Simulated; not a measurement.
**Nudged elastic band run: AsH4Si, charge -1**

Input:

```yaml
crystal:
  periodic: [false, false, false]
  atoms:
    - { symbol: Si, position_ang: [0.012408, -1.244552, 0.456792] }
    - { symbol: As, position_ang: [-0.030049, 1.134467, -0.419047] }
    - { symbol: H, position_ang: [1.09005, -1.607932, -0.602483] }
    - { symbol: H, position_ang: [-1.145406, -1.61913, -0.510152] }
    - { symbol: H, position_ang: [1.132809, 1.658419, 0.466558] }
    - { symbol: H, position_ang: [-1.059812, 1.678729, 0.608341] }
total_charge: -1
basis:
  gaussian: { orbitals: def2-TZVP }
hamiltonian:
  xc: blyp
  dispersion: d4
neb:
  order_check: false
  images: 5
  f_tol: 0.03
  max_iterations: 60
  final_atoms:
    - { symbol: Si, position_ang: [0.26259077, -0.41824629, 0.02914344] }
    - { symbol: As, position_ang: [-0.52061686, 1.45574592, -1.08592887] }
    - { symbol: H, position_ang: [1.16166798, -1.20346083, -0.90121704] }
    - { symbol: H, position_ang: [-0.70826455, -1.48458897, 0.52126435] }
    - { symbol: H, position_ang: [1.12958682, -0.26447167, 1.27229353] }
    - { symbol: H, position_ang: [-1.32496416, 1.91502284, 0.16445359] }
  initial_path:
    images:
      - { positions_ang: [[0.012408, -1.244552, 0.456792], [-0.030049, 1.134467, -0.419047], [1.09005, -1.607932, -0.602483], [-1.145406, -1.61913, -0.510152], [1.132809, 1.658419, 0.466558], [-1.059812, 1.678729, 0.608341]] }
      - { positions_ang: [[0.07318405, -1.10609173, 0.43127024], [-0.06880782, 1.15842203, -0.50197891], [1.11389081, -1.53330882, -0.6284578], [-1.11428342, -1.58498539, -0.40865864], [1.02586147, 1.35466025, 0.53925198], [-1.0298451, 1.71130465, 0.56858214]] }
      - { positions_ang: [[0.13396011, -0.96763145, 0.40574847], [-0.10756664, 1.18237706, -0.58491083], [1.13773162, -1.45868563, -0.65443261], [-1.08316085, -1.55084078, -0.30716528], [0.91891395, 1.0509015, 0.61194597], [-0.99987819, 1.7438803, 0.52882328]] }
      - { positions_ang: [[0.19473616, -0.82917118, 0.38022671], [-0.14632546, 1.20633209, -0.66784274], [1.16157243, -1.38406245, -0.68040741], [-1.05203827, -1.51669617, -0.20567192], [0.81196642, 0.74714275, 0.68463995], [-0.96991129, 1.77645596, 0.48906441]] }
      - { positions_ang: [[0.21735437, -0.69219622, 0.26319895], [-0.27108926, 1.28947003, -0.80720478], [1.16160428, -1.32386191, -0.75401062], [-0.93744703, -1.50599377, 0.03664017], [0.91783989, 0.40993794, 0.88052448], [-1.08826224, 1.82264492, 0.3808608]] }
      - { positions_ang: [[0.23997257, -0.55522125, 0.1461712], [-0.39585306, 1.37260798, -0.94656682], [1.16163613, -1.26366137, -0.82761383], [-0.82285579, -1.49529137, 0.27895226], [1.02371335, 0.07273314, 1.076409], [-1.2066132, 1.86883388, 0.2726572]] }
      - { positions_ang: [[0.26259077, -0.41824629, 0.02914344], [-0.52061686, 1.45574592, -1.08592887], [1.16166798, -1.20346083, -0.90121704], [-0.70826455, -1.48458897, 0.52126435], [1.12958682, -0.26447167, 1.27229353], [-1.32496416, 1.91502284, 0.16445359]] }
```

Command:

```bash
$ dft run input.yaml --threads 2 --pin off --max-ram 3072MiB --backend cpu --events-out ev --progress --plain --runs-dir out
```

Output, in part (warnings, iteration lines, the closing report on the highest movable image, with atoms numbered from 0):

```
NEB end point (image 0): max|allowed force component| = 1.456e-3 eV/Å (the criterion of neb.relax_end_points is 1.000e-2)
NEB end point (image 6): max|allowed force component| = 3.518e-3 eV/Å (the criterion of neb.relax_end_points is 1.000e-2)
NEB iter   1: max|band force component| = 3.041e0 eV/Å  barrier→ = 1.5499 eV  barrier← = 2.0567 eV  Δτ_max = 0.1964 Å  (186 SCF iters)
NEB iter   2: max|band force component| = 1.294e0 eV/Å  barrier→ = 1.2269 eV  barrier← = 1.7337 eV  Δτ_max = 0.1683 Å  (159 SCF iters)
NEB iter   3: max|band force component| = 8.160e-1 eV/Å  barrier→ = 1.3059 eV  barrier← = 1.8127 eV  Δτ_max = 0.0986 Å  (149 SCF iters)
NEB iter   4: max|band force component| = 5.318e-1 eV/Å  barrier→ = 1.2625 eV  barrier← = 1.7693 eV  Δτ_max = 0.0247 Å  (149 SCF iters)
NEB iter   5: max|band force component| = 1.964e-1 eV/Å  barrier→ = 1.2520 eV  barrier← = 1.7588 eV  CI = image 3  Δτ_max = 0.0307 Å  (150 SCF iters)
NEB iter   6: max|band force component| = 1.157e-1 eV/Å  barrier→ = 1.2478 eV  barrier← = 1.7546 eV  CI = image 3  Δτ_max = 0.0488 Å  (150 SCF iters)
NEB iter   7: max|band force component| = 7.941e-2 eV/Å  barrier→ = 1.2451 eV  barrier← = 1.7519 eV  CI = image 3  Δτ_max = 0.0172 Å  (150 SCF iters)
NEB iter   8: max|band force component| = 3.600e-2 eV/Å  barrier→ = 1.2439 eV  barrier← = 1.7507 eV  CI = image 3  Δτ_max = 0.0188 Å  (147 SCF iters)
NEB iter   9: max|band force component| = 1.431e-2 eV/Å  barrier→ = 1.2435 eV  barrier← = 1.7503 eV  CI = image 3  Δτ_max = 0.0000 Å  (287 SCF iters)
Total energy: -68784.63328985 eV, -2527.7886495030 hartree
Atom 0 at     0.153500    -0.830012     0.244859 Å, force     0.002850     0.002627     0.006703 eV/Å
Atom 1 at    -0.111937     1.429585    -0.770330 Å, force    -0.001639    -0.006840    -0.000644 eV/Å
Atom 2 at     1.215448    -1.336224    -0.701794 Å, force     0.000290     0.001277    -0.001214 eV/Å
Atom 3 at    -1.051168    -1.746020    -0.036441 Å, force     0.001767     0.002932    -0.003406 eV/Å
Atom 4 at     0.724760     0.558411     0.808995 Å, force    -0.004637    -0.004692    -0.003613 eV/Å
Atom 5 at    -0.930603     1.924260     0.454719 Å, force     0.001370     0.004696     0.002173 eV/Å
Dipole moment:    -0.058753     0.378112    -0.223348 e Å
```

The forces met the threshold. A vibrational analysis at the climbing image gives one clearly imaginary mode, 811i cm⁻¹: a first-order saddle point. The orbitals stay closed-shell, which can raise the energy where a bond breaks towards radicals; this wasn't checked here. Limits of this set-up: an anion without diffuse functions, the dipole of an ion depends on the origin.

Final band (atoms are numbered from 1 in the order of the input):

```
image  path coordinate (Å)  energy (kJ/mol)  As2–H5 (Å)  Si1–H5 (Å)
    0                 0.00              0.0        1.55        3.11
    1                 0.55             15.3        1.54        2.66
    2                 1.10             65.9        1.59        2.07
    3                 1.65            120.0        1.99        1.60
    4                 2.23             39.9        2.55        1.49
    5                 2.82            -40.8        3.11        1.51
    6                 3.40            -48.9        3.35        1.52
```

Time of the run: 40 s on 2 threads of Intel(R) Xeon(R) 6975P-C (Granite Rapids) (shared host), peak memory 0.18 GiB.
